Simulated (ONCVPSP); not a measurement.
# Ce: ONCV pseudisation with LDA (Perdew-Wang 92), scalar-relativistic reference atom.

ONCVPSP 4.0.1 was run on this input:

```
# ATOM AND REFERENCE CONFIGURATION
# atsym  z   nc   nv     iexc    psfile
  Ce 58.00    9    5  -001012      upf
#
#   n    l    f
    1    0    2.00
    2    0    2.00
    2    1    6.00
    3    0    2.00
    3    1    6.00
    3    2   10.00
    4    0    2.00
    4    1    6.00
    4    2   10.00
    4    3    1.00
    5    0    2.00
    5    1    6.00
    5    2    1.00
    6    0    2.00
#
# PSEUDOPOTENTIAL AND OPTIMIZATION
# lmax
    3
#
#   l,   rc,      ep,       ncon, nbas, qcut
    0    2.30    0.00    4    8    6.30
    1    2.15    0.00    3    7    5.70
    2    3.95    0.00    4    9    3.80
    3    1.70    0.00    4    9   11.00
#
# LOCAL POTENTIAL
# lloc, lpopt,  rc(5),   dvloc0
    3    5    1.70    0.00
#
# VANDERBILT-KLEINMAN-BYLANDER PROJECTORs
# l, nproj, debl
    0    2    0.60
    1    3    2.60
    2    2    3.90
    3    0    2.20
#
# MODEL CORE CHARGE
# icmod, fcfact, rcfact
    0    0.00    0.00
#
# LOG DERIVATIVE ANALYSIS
# epsh1, epsh2, depsh
   -3.00    5.00    0.02
#
# OUTPUT GRID
# rlmax, drl
    6.00    0.01
#
# TEST CONFIGURATIONS
# ncnf
    4
# nvcnf
#   n    l    f
    5
    4    3    1.00
    5    0    2.00
    5    1    6.00
    5    2    1.00
    6    0    1.00
#
    5
    4    3    1.00
    5    0    2.00
    5    1    6.00
    5    2    1.00
    6    0    0.00
#
    5
    4    3    1.00
    5    0    2.00
    5    1    6.00
    5    2    0.00
    6    0    0.00
#
    5
    4    3    0.00
    5    0    2.00
    5    1    6.00
    5    2    0.00
    6    0    0.00
#
```

Command:

```bash
oncvpsp.x < Ce.dat > Ce.out
```

The program printed (shortened: citation, most of the input echo, consistency checks and plot data are left out):

```
ONCVPSP  (Optimized Norm-Conservinng Vanderbilt PSeudopotential)
scalar-relativistic version 4.0.1

#   n    l    f        energy (Ha)
    1    0    2.00    -1.4784209E+03
    2    0    2.00    -2.3675652E+02
    2    1    6.00    -2.1214436E+02
    3    0    2.00    -5.0964368E+01
    3    1    6.00    -4.3136207E+01
    3    2   10.00    -3.1987033E+01
    4    0    2.00    -1.0297971E+01
    4    1    6.00    -7.7403921E+00
    4    2   10.00    -4.0585227E+00
    4    3    1.00    -2.0629461E-01
    5    0    2.00    -1.4967710E+00
    5    1    6.00    -8.5635994E-01
    5    2    1.00    -1.1686075E-01
    6    0    2.00    -1.4262584E-01

Reference configufation results
  iterations    27
  all-electron total energy (Ha)   -8.85388671D+03

Begin loop to  construct optimized pseudo wave functions
and semi-local pseudopoentials for all angular momenta

Calculating optimized projector #   1

 for l=   0

    Fraction of norm inside rc  0.929417
    Optimizing pswf for qcut=   6.31 a_B^-1,  ecut=  19.88 Ha
    Residual kinetic energy error=  4.43D-08 Ha

    Energy error per electron        Cutoff
         Ha          eV             Ha
         0.01000     0.27211        9.01
         0.00100     0.02721       11.92
         0.00010     0.00272       14.28
         0.00001     0.00027       16.09

Calculating optimized projector #   2

 for l=   0

    Fraction of norm inside rc  0.058485
    Optimizing pswf for qcut=   6.31 a_B^-1,  ecut=  19.88 Ha
    Residual kinetic energy error=  3.84D-08 Ha

    Energy error per electron        Cutoff
         Ha          eV             Ha
         0.01000     0.27211        6.89
         0.00100     0.02721       10.60
         0.00010     0.00272       13.50
         0.00001     0.00027       15.74

   Wellstate for l =  1  n =  7
     eigenvalue =   1.7436
     asymptotic potential =   2.2436
     half-point radius =  3.9300

   Wellstate for l =  1  n =  8
     eigenvalue =   4.3436
     asymptotic potential =   4.8436
     half-point radius =  3.6032

Calculating optimized projector #   1

 for l=   1

    Fraction of norm inside rc  0.770539
    Optimizing pswf for qcut=   5.71 a_B^-1,  ecut=  16.28 Ha
    Residual kinetic energy error=  3.86D-06 Ha

    Energy error per electron        Cutoff
         Ha          eV             Ha
         0.01000     0.27211        4.39
         0.00100     0.02721       10.69
         0.00010     0.00272       13.18
         0.00001     0.00027       15.56

Calculating optimized projector #   2

 for l=   1

    Fraction of norm inside rc  0.127651
    Optimizing pswf for qcut=   5.71 a_B^-1,  ecut=  16.28 Ha
    Residual kinetic energy error=  4.33D-05 Ha

    Energy error per electron        Cutoff
         Ha          eV             Ha
         0.01000     0.27211        7.74
         0.00100     0.02721       12.45
         0.00010     0.00272       15.44
         0.00001     0.00027       30.34

Calculating optimized projector #   3

 for l=   1

    Fraction of norm inside rc  0.141928
    Optimizing pswf for qcut=   5.71 a_B^-1,  ecut=  16.28 Ha
    Residual kinetic energy error=  1.74D-04 Ha

    Energy error per electron        Cutoff
         Ha          eV             Ha
         0.01000     0.27211       11.72
         0.00100     0.02721       14.22
         0.00010     0.00272       17.83
         0.00001     0.00027       40.28

   Wellstate for l =  2  n = 10
     eigenvalue =   3.7831
     asymptotic potential =   4.2831
     half-point radius =  6.3119

Calculating optimized projector #   1

 for l=   2

    Fraction of norm inside rc  0.812758
    Optimizing pswf for qcut=   3.80 a_B^-1,  ecut=   7.20 Ha
    Residual kinetic energy error=  5.97D-07 Ha

    Energy error per electron        Cutoff
         Ha          eV             Ha
         0.01000     0.27211        3.57
         0.00100     0.02721        4.73
         0.00010     0.00272        5.62
         0.00001     0.00027        6.56

Calculating optimized projector #   2

 for l=   2

    Fraction of norm inside rc  0.205857
    Optimizing pswf for qcut=   3.80 a_B^-1,  ecut=   7.20 Ha
    Residual kinetic energy error=  2.56D-04 Ha

    Energy error per electron        Cutoff
         Ha          eV             Ha
         0.01000     0.27211        6.44
         0.00100     0.02721        7.28
         0.00010     0.00272       14.87
         0.00001     0.00027       26.21

Calculating optimized projector #   1

 for l=   3

    Fraction of norm inside rc  0.860148
    Optimizing pswf for qcut=  11.00 a_B^-1,  ecut=  60.53 Ha
    Residual kinetic energy error=  7.65D-07 Ha

    Energy error per electron        Cutoff
         Ha          eV             Ha
         0.01000     0.27211       40.97
         0.00100     0.02721       47.00
         0.00010     0.00272       51.90
         0.00001     0.00027       56.25

Construct Vanderbilt / Kleinmman-Bylander projectors

B matrix Hermiticity error, ll=   0
   1   2    9.6274E-05

  Orthonormal projector coefficients  1.3938E+01 -2.5172E+00

B matrix Hermiticity error, ll=   1
   1   2   -2.5378E-04
   1   3    4.0658E-04
   2   3    1.9652E-04

  Orthonormal projector coefficients  1.6955E+01  1.1755E+01  2.6450E+00

B matrix Hermiticity error, ll=   2
   1   2    1.6681E-04

  Orthonormal projector coefficients  9.3086E+00 -1.1484E+00

Pseudoatom total energy  -38.621042

Diagnostic tests using Vanderbilt-Kleinman-Bylander pseudopotentials
  1 or more projectors used as specified by nproj input data

   l    rcore       rmatch      e in        delta e   norm test  slope test

   0   2.3052803   2.3752736  -1.4967710  -0.0000018   1.0001246   1.0001208
   0   2.3052803   2.3752736  -0.1426258   0.0000012   1.0000207   1.0000203

   1   2.1584697   2.2240055  -0.8563599   0.0000110   1.0000876   1.0001144
   1   2.1584697   2.2240055   1.7436401   0.0000837   1.0002165   1.0002165
   1   2.1584697   2.2240055   4.3436401   0.0000793   1.0004792   1.0004792

   2   3.9731959   4.0938307  -0.1168608  -0.0000002   0.9997295   0.9997309
   2   3.9731959   4.0938307   3.7831392   0.0000053   1.0004510   1.0004510

   3   1.7093252   1.7612240  -0.2062946   0.0000005   1.0000013   0.9999991

 Testing for bound ghosts
   n   l    E NL Schr. Eq   E Basis Diag.   E Cutoff

       0                       -9.793591     49.72  WARNING - GHOST(-)
   1   0       -1.496773       -1.496515     49.72
   2   0       -0.142625       -0.114858     49.72

   2   1       -0.856349       -0.856293     65.05

   3   2       -0.116861       -0.116428     28.11

 Testing for highly-localized positive-energy ghosts
       l    <radius>/rc     E Basis Diag.   E Cutoff

       1        0.812255        6.536874     65.05  WARNING - GHOST(+)

       2        0.620476        2.857410     28.11  WARNING - GHOST(+)

Test configuration 0

   n   l     f        eae           eps        diff
   1   0  2.0000-1478.42092965
   2   0  2.0000 -236.75651738
   2   1  6.0000 -212.14435641
   3   0  2.0000  -50.96436768
   3   1  6.0000  -43.13620686
   3   2 10.0000  -31.98703324
   4   0  2.0000  -10.29797145
   4   1  6.0000   -7.74039210
   4   2 10.0000   -4.05852269
   4   3  1.0000   -0.20629461   -0.20629411    5.03D-07
   5   0  2.0000   -1.49677099   -1.49677278   -1.79D-06
   5   1  6.0000   -0.85635994   -0.85634891    1.10D-05
   5   2  1.0000   -0.11686075   -0.11686098   -2.31D-07
   6   0  2.0000   -0.14262584   -0.14262463    1.21D-06

    Total energies and differences
      AE_ref= -8.85388671D+03  AE_tst= -8.85388671D+03  dif=  0.00D+00
      PS_ref= -3.86210424D+01  PS_tst= -3.86210424D+01  dif=  1.42D-14
      PSP excitation error= -1.42D-14

Test configuration 1

   n   l     f        eae           eps        diff
   1   0  2.0000-1478.64279825
   2   0  2.0000 -236.97752618
   2   1  6.0000 -212.36541211
   3   0  2.0000  -51.18521955
   3   1  6.0000  -43.35706113
   3   2 10.0000  -32.20786842
   4   0  2.0000  -10.51867157
   4   1  6.0000   -7.96107063
   4   2 10.0000   -4.27912661
   4   3  1.0000   -0.42611585   -0.42599490    1.21D-04
   5   0  2.0000   -1.71645617   -1.71605645    4.00D-04
   5   1  6.0000   -1.07510481   -1.07460422    5.01D-04
   5   2  1.0000   -0.32152603   -0.32106354    4.62D-04
   6   0  1.0000   -0.32146457   -0.32114870    3.16D-04

    Total energies and differences
      AE_ref= -8.85388671D+03  AE_tst= -8.85365647D+03  dif=  2.30D-01
      PS_ref= -3.86210424D+01  PS_tst= -3.83908940D+01  dif=  2.30D-01
      PSP excitation error=  9.26D-05

Test configuration 2

   n   l     f        eae           eps        diff
   1   0  2.0000-1478.90121945
   2   0  2.0000 -237.23467297
   2   1  6.0000 -212.62262673
   3   0  2.0000  -51.44197493
   3   1  6.0000  -43.61382067
   3   2 10.0000  -32.46462571
   4   0  2.0000  -10.77499307
   4   1  6.0000   -8.21733889
   4   2 10.0000   -4.53524333
   4   3  1.0000   -0.68057894   -0.68028801    2.91D-04
   5   0  2.0000   -1.97023903   -1.96936691    8.72D-04
   5   1  6.0000   -1.32661440   -1.32551121    1.10D-03
   5   2  1.0000   -0.55224299   -0.55138615    8.57D-04

    Total energies and differences
      AE_ref= -8.85388671D+03  AE_tst= -8.85323969D+03  dif=  6.47D-01
      PS_ref= -3.86210424D+01  PS_tst= -3.79746969D+01  dif=  6.46D-01
      PSP excitation error=  6.69D-04

Test configuration 3

   n   l     f        eae           eps        diff
   1   0  2.0000-1479.29555033
   2   0  2.0000 -237.63236446
   2   1  6.0000 -213.02016263
   3   0  2.0000  -51.83651072
   3   1  6.0000  -44.00837824
   3   2 10.0000  -32.85984469
   4   0  2.0000  -11.16667117
   4   1  6.0000   -8.60882629
   4   2 10.0000   -4.92643554
   4   3  1.0000   -1.06519900   -1.05840308    6.80D-03
   5   0  2.0000   -2.34853490   -2.34421154    4.32D-03
   5   1  6.0000   -1.69402310   -1.69048445    3.54D-03

    Total energies and differences
      AE_ref= -8.85388671D+03  AE_tst= -8.85252917D+03  dif=  1.36D+00
      PS_ref= -3.86210424D+01  PS_tst= -3.72653371D+01  dif=  1.36D+00
      PSP excitation error=  1.83D-03

Test configuration 4

psatom: WARNING lschvkbb convergence error n,l,iter=   3   2   4
ea(ii),et,emin,emax -1.282257E-01 -1.410483E-01 -1.410483E-01 -1.410483E-01
run_config: WARNING for fully non-local PS atom, stg. 1
 WARNING no output for configuration 5
```

Note: ghosts flagged at negative energy: s at -266.5 eV; GHOST(+) flagged for d at 77.8 eV, p at 177.9 eV. A true bound ghost makes a file unfit for plane-wave use.

The run took about 5.4 s on one core of a shared server CPU.
